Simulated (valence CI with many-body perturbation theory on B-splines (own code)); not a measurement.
**Cm14+: electric-dipole lines**

Computed by valence CI with perturbative core correlation (CI+MBPT): four valence electrons over a frozen Dirac-Fock core [Xe] 4f14 5d10, radial functions for each j: 8 s, 8 p, 9 d, 9 f, 6 g, 3 h, 2 i, with the one-electron correlation potential Σ1, the two-electron term Σ2, the three-electron term Σ3, Breit, model QED; selected CI, second order for the rest, scaled by the run's own slope (own B-spline code, finite nucleus).

No measured levels were compared; by estimate terms of the open shell hold to a few per cent of their energy, and close levels can change places; configurations with another count of f electrons can be misplaced by thousands of cm⁻¹. Core correlation moves these levels by up to 30000 cm⁻¹, and in measured spectra 5 to 20 % of such shifts remained as error; rates that hang on mixing are uncertain with them.

Lines 101 to 150 of 232 in falling wavelength, among levels below 44.701 eV, chosen from the strongest by gf and those to the six lowest levels. Wavelengths and rates use the calculated energies, so an error of 3000 cm⁻¹ moves a line at 48.05 nm by 1.4 % and its rate by three times that or more. Electric multipoles are in the length gauge, E1 and E2 with the static RPA response of the core. Weak lines are less certain than strong ones. Lines between different terms over intervals too small for the method are left out, as are lines whose strength nearly cancels. Where a level lies close to another of its J and parity, the split of strength between their lines is uncertain. The highest levels of a list are the least certain.

Levels are named by their leading jj configuration (3d3/2^4 stands for four electrons in 3d with j = 3/2), which in mixed levels can hold well under half, so a name can repeat and another be missing. Letters in brackets count levels of one name in rising energy.

```tsv
λ vac (nm)	Upper	Lower	A (s⁻¹)	S (a.u.) with core polarisation	S without
48.05	(5f7/2^2 6s 6p1/2) J=2 [b]	(5f5/2 5f7/2 6s^2) J=1	4.11e+08	1.13e-01	1.66e-01
47.87	(5f7/2 6s 6p1/2^2) J=4	(5f7/2 6s^2 6p1/2) J=4	1.55e+09	7.56e-01	1.12e+00
47.86	(5f5/2 5f7/2 6s 6p1/2) J=4 [d]	(5f5/2 5f7/2 6s^2) J=4	2.11e+08	1.03e-01	1.51e-01
47.77	(5f5/2 5f7/2 6s 6p1/2) J=5 [c]	(5f5/2 5f7/2 6s^2) J=5	1.13e+09	6.70e-01	9.84e-01
47.68	(5f5/2 5f7/2 6s 6p1/2) J=4 [d]	(5f5/2 5f7/2 6s^2) J=3	4.21e+08	2.03e-01	2.97e-01
47.60	(5f7/2^2 6s 6p1/2) J=4	(5f5/2 5f7/2 6s^2) J=4	6.25e+08	2.99e-01	4.39e-01
47.56	(5f5/2 5f7/2 6s 6p1/2) J=0	(5f5/2 5f7/2 6s^2) J=1	1.43e+09	7.58e-02	1.11e-01
47.53	(5f5/2 5f7/2 6s 6p1/2) J=4 [c]	(5f5/2 5f7/2 6s^2) J=5	3.19e+07	1.52e-02	2.25e-02
47.51	(5f5/2 5f7/2 6s 6p1/2) J=2 [b]	(5f5/2 5f7/2 6s^2) J=3	9.41e+08	2.49e-01	3.67e-01
47.47	(5f5/2 5f7/2 6s 6p1/2) J=3 [c]	(5f5/2 5f7/2 6s^2) J=4	1.03e+09	3.79e-01	5.60e-01
47.42	(5f7/2^2 6s 6p1/2) J=4	(5f5/2 5f7/2 6s^2) J=3	2.35e+07	1.11e-02	1.62e-02
47.34	(5f7/2 6s 6p1/2^2) J=4	(5f7/2 6s^2 6p1/2) J=3	1.74e+09	8.20e-01	1.21e+00
47.33	(5f5/2 6s 6p1/2^2) J=2	(5f5/2 6s^2 6p1/2) J=3	2.34e+09	6.12e-01	9.11e-01
47.29	(5f5/2 5f7/2 6s 6p1/2) J=3 [c]	(5f5/2 5f7/2 6s^2) J=3	1.63e+08	5.96e-02	8.80e-02
46.91	(5f5/2^2 6s 6p1/2) J=3 [b]	(5f5/2^2 6s^2) J=4	2.60e+07	9.27e-03	1.36e-02
46.90	(5f7/2^2 6s 6p1/2) J=2 [b]	(5f5/2 5f7/2 6s^2) J=2	5.46e+08	1.39e-01	2.04e-01
46.72	(5f5/2 5f7/2 6s 6p1/2) J=5 [d]	(5f7/2^2 6s^2) J=6	1.69e+09	9.33e-01	1.38e+00
46.67	(5f5/2 5f7/2 6s 6p1/2) J=2 [c]	(5f5/2 5f7/2 6s^2) J=3	6.66e+07	1.67e-02	2.48e-02
46.41	(5f5/2 5f7/2 6s 6p1/2) J=4 [d]	(5f5/2 5f7/2 6s^2) J=5	1.06e+09	4.72e-01	6.95e-01
46.39	(5f5/2 6s 6p1/2^2) J=3	(5f5/2 6s^2 6p1/2) J=3	1.62e+09	5.58e-01	8.27e-01
46.37	(5f5/2 5f7/2 6s 6p1/2) J=6 [d]	(5f7/2^2 6s^2) J=6	1.66e+09	1.06e+00	1.56e+00
46.27	(5f7/2^2 6s 6p1/2) J=5	(5f7/2^2 6s^2) J=6	1.30e+07	7.00e-03	1.02e-02
46.17	(5f7/2^2 6s 6p1/2) J=4	(5f5/2 5f7/2 6s^2) J=5	3.07e+08	1.34e-01	1.98e-01
46.10	(5f5/2 5f7/2 6s 6p1/2) J=6 [c]	(5f5/2 5f7/2 6s^2) J=5	5.03e+07	3.16e-02	4.64e-02
46.01	(5f5/2 5f7/2 6s 6p1/2) J=3 [b]	(5f5/2^2 6s^2) J=2	4.26e+08	1.43e-01	2.10e-01
45.88	(5f5/2 5f7/2 6s 6p1/2) J=3 [d]	(5f5/2 5f7/2 6s^2) J=4	3.42e+08	1.14e-01	1.68e-01
45.71	(5f5/2 5f7/2 6s 6p1/2) J=3 [d]	(5f5/2 5f7/2 6s^2) J=3	1.62e+08	5.36e-02	7.85e-02
45.69	(5f5/2 5f7/2 6s 6p1/2) J=5 [d]	(5f5/2 5f7/2 6s^2) J=4	3.19e+07	1.65e-02	2.42e-02
45.66	(5f7/2 6s 6p1/2^2) J=3	(5f7/2 6s^2 6p1/2) J=4	2.57e+09	8.45e-01	1.25e+00
45.50	(5f7/2^2 6s 6p1/2) J=2 [a]	(5f5/2 5f7/2 6s^2) J=3	6.29e+08	1.46e-01	2.15e-01
45.38	(5f5/2 5f7/2 6s 6p1/2) J=5 [b]	(5f5/2^2 6s^2) J=4	1.08e+07	5.48e-03	8.03e-03
45.34	(5f5/2 5f7/2 6s 6p1/2) J=4 [b]	(5f5/2^2 6s^2) J=4	1.37e+08	5.66e-02	8.38e-02
45.25	(5f7/2^2 6s 6p1/2) J=5	(5f5/2 5f7/2 6s^2) J=4	1.24e+08	6.25e-02	9.16e-02
45.18	(5f7/2 6s 6p1/2^2) J=3	(5f7/2 6s^2 6p1/2) J=3	1.09e+09	3.47e-01	5.15e-01
45.17	(5f5/2 5f7/2 6s 6p1/2) J=2 [b]	(5f5/2^2 6s^2) J=2	1.11e+08	2.53e-02	3.71e-02
44.97	(5f5/2 5f7/2 6s 6p1/2) J=3 [c]	(5f5/2^2 6s^2) J=2	4.04e+07	1.27e-02	1.85e-02
44.79	(5f5/2 5f7/2 6s 6p1/2) J=5 [c]	(5f5/2^2 6s^2) J=4	4.68e+08	2.29e-01	3.34e-01
44.58	(5f5/2 5f7/2 6s 6p1/2) J=4 [c]	(5f5/2^2 6s^2) J=4	1.80e+07	7.08e-03	1.03e-02
44.48	(5f5/2^2 6s 6p1/2) J=4 [a]	(5f7/2 6s^2 6p1/2) J=4	1.59e+07	6.23e-03	9.19e-03
44.41	(5f7/2^2 6s 6p1/2) J=2 [b]	(5f5/2 5f7/2 6s^2) J=3	4.08e+07	8.83e-03	1.28e-02
44.36	(5f5/2 5f7/2 6s 6p1/2) J=5 [d]	(5f5/2 5f7/2 6s^2) J=5	1.19e+08	5.63e-02	8.26e-02
44.23	(5f5/2 5f7/2 6s 6p1/2) J=3 [b]	(5f5/2^2 6s^2) J=4	4.89e+07	1.46e-02	2.17e-02
44.05	(5f5/2 5f7/2 6s 6p1/2) J=6 [d]	(5f5/2 5f7/2 6s^2) J=5	1.84e+08	1.01e-01	1.47e-01
44.02	(5f5/2^2 6s 6p1/2) J=4 [a]	(5f7/2 6s^2 6p1/2) J=3	5.05e+06	1.91e-03	2.82e-03
43.59	(5f5/2 5f7/2 6s 6p1/2) J=4 [d]	(5f5/2^2 6s^2) J=4	3.05e+08	1.12e-01	1.65e-01
43.54	(5f5/2 5f7/2 6s 6p1/2) J=3 [d]	(5f5/2^2 6s^2) J=2	2.00e+08	5.71e-02	8.36e-02
43.38	(5f7/2^2 6s 6p1/2) J=4	(5f5/2^2 6s^2) J=4	6.60e+07	2.39e-02	3.53e-02
43.35	(5f7/2^2 6s 6p1/2) J=2 [a]	(5f5/2^2 6s^2) J=2	8.51e+07	1.71e-02	2.49e-02
43.27	(5f5/2 5f7/2 6s 6p1/2) J=3 [c]	(5f5/2^2 6s^2) J=4	1.83e+07	5.11e-03	7.75e-03
43.22	(5f7/2 6s 6p1/2^2) J=4	(5f5/2 6s^2 6p1/2) J=3	2.88e+05	1.03e-04	1.60e-04
```

Time and hardware: the run behind this needed 7.3 min on one thread of Intel Xeon at 2.3 GHz. The host was shared with other jobs.
